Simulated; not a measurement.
The numbers below are computed, except where a source is named.
Species: Rg. Configuration: [Rn] 5f13 6d10 7s1 7p1 (a chosen configuration; the ground configuration is not known). Code: a radial shooting solver on a logarithmic mesh with Libxc functionals. Model: Dirac Kohn-Sham, LDA (Slater exchange, Perdew-Wang correlation), spin-unpolarised, spherical densities, point nucleus; open shells are shared between the two j in proportion to 2j + 1.

Normalised radial functions P(r) = r R(r) (large component), r in bohr:

r,5f7/2,7s1/2
0.002013,0.0000,0.0663
0.002381,0.0000,0.0683
0.002817,0.0000,0.0693
0.003305,0.0000,0.0689
0.00391,0.0000,0.0668
0.004625,0.0000,0.0625
0.005471,0.0000,0.0555
0.006421,0.0001,0.0459
0.007595,0.0002,0.0326
0.008985,0.0003,0.0157
0.01063,0.0006,-0.0045
0.01257,0.0011,-0.0271
0.01475,0.0019,-0.0495
0.01745,0.0034,-0.0716
0.02065,0.0061,-0.0890
0.02442,0.0107,-0.0975
0.02866,0.0180,-0.0934
0.0339,0.0305,-0.0733
0.04011,0.0506,-0.0358
0.04744,0.0818,0.0155
0.05612,0.1286,0.0716
0.06586,0.1914,0.1159
0.07791,0.2797,0.1356
0.09216,0.3900,0.1131
0.109,0.5149,0.0448
0.1279,0.6312,-0.0485
0.1513,0.7224,-0.1415
0.179,0.7445,-0.1838
0.2118,0.6596,-0.1411
0.2505,0.4432,-0.0161
0.294,0.1191,0.1331
0.3478,-0.3045,0.2414
0.4114,-0.7371,0.2284
0.4866,-1.0865,0.0788
0.5711,-1.2743,-0.1336
0.6756,-1.2927,-0.3220
0.7991,-1.1527,-0.3742
0.9453,-0.9151,-0.2507
1.118,-0.6501,0.0099
1.312,-0.4235,0.3027
1.552,-0.2417,0.5653
1.836,-0.1225,0.7193
2.172,-0.0545,0.7474
2.549,-0.0220,0.6762
3.016,-0.0073,0.5385
3.567,-0.0020,0.3808
4.22,-0.0004,0.2385
4.992,-0.0001,0.1311
5.858,0.0000,0.0649
6.929,0.0000,0.0264
8.197,0.0000,0.0089
9.697,0.0000,0.0024
11.38,0.0000,0.0005
13.46,0.0000,0.0001
15.92,0.0000,0.0000

5f7/2: eigenvalue -69.903 eV, 1 radial node at r = 0.309 bohr, <r> = 0.732 bohr, 90 % of the charge inside 1.10 bohr. 7s1/2: eigenvalue -11.357 eV, 6 radial nodes at r = 0.0103, 0.0452, 0.118, 0.255, 0.518, 1.11 bohr, <r> = 2.43 bohr, 90 % of the charge inside 3.55 bohr.

Time and hardware: the calculation behind this took 0.32 s of wall time on one thread (processor not recorded).
